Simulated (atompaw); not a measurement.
# Cutoff test, holmium (Ho), PAW (atompaw)

```
Element                 : holmium (Ho)
Generator               : atompaw 4.2.0.5
Type                    : PAW
Functional              : PBE
Relativity              : scalar-relativistic
Frozen core             : [Kr] 4d10
Valence charge          : 21
Reference configuration : 4f11 5s2 5p6 5d0 6s1.5 6p0 (charge +0.5)
Partial waves           : 5s (bound); 6s (bound); 5p (bound); 6p (bound, empty); 5d (bound, empty); 5d channel at 0.45 Ry; 4f (bound); 4f channel at 0.3 Ry
Local potential         : bessel scheme, radius 2.15 bohr
Core correction         : smooth core density matched at 1.60 bohr
Augmentation charge     : sinc compensation charge, radius 2.75 bohr; PAW radius 3.00 bohr; waves and projectors: bloechl
```

The pseudo-atom Hamiltonian at the reference potential is diagonalised in spherical Bessel functions j_l(qr) that vanish at 20 bohr, with q² up to the cutoff. All-electron valence levels (Ry): 5s -3.9327, 6s -0.4618, 5p -2.1309, 6p -0.2355, 5d -0.2759, 4f -0.4587.

**Question.** How do the lowest levels (Ry) of each channel move with the cutoff, and are there ghosts?

**Answer.**

```
cutoff (Ry)     s #1     s #2     p #1     p #2     d #1     d #2     f #1  Σ f·Δε (mRy)
          8  -3.8997  -0.4548  -2.0600  -0.2193  -0.2576  -0.0350  -0.3624        1561.9
         10  -3.9220  -0.4600  -2.1016  -0.2271  -0.2692  -0.0369  -0.4097         739.9
         12  -3.9296  -0.4615  -2.1206  -0.2320  -0.2740  -0.0378  -0.4332         350.4
         15  -3.9318  -0.4618  -2.1293  -0.2349  -0.2754  -0.0381  -0.4486         123.2
         18  -3.9325  -0.4618  -2.1305  -0.2354  -0.2758  -0.0381  -0.4533          63.2
         21  -3.9326  -0.4618  -2.1308  -0.2355  -0.2759  -0.0381  -0.4559          32.0
         25  -3.9327  -0.4618  -2.1309  -0.2355  -0.2759  -0.0381  -0.4578           9.9
         30  -3.9327  -0.4618  -2.1309  -0.2355  -0.2759  -0.0381  -0.4585           2.4
         35  -3.9327  -0.4618  -2.1309  -0.2355  -0.2759  -0.0381  -0.4587           0.5
         40  -3.9327  -0.4618  -2.1309  -0.2355  -0.2759  -0.0381  -0.4587           0.1
         45  -3.9327  -0.4618  -2.1309  -0.2355  -0.2759  -0.0381  -0.4587           0.0
        400  -3.9327  -0.4618  -2.1309  -0.2355  -0.2759  -0.0381  -0.4587           0.0
```

Result: no extra level below or beside the all-electron valence levels (s, p, d, f tested); 10 mRy is reached at 25 Ry and 1 mRy at 35 Ry.

The atompaw run behind this took 17 s on one thread (processor not recorded).
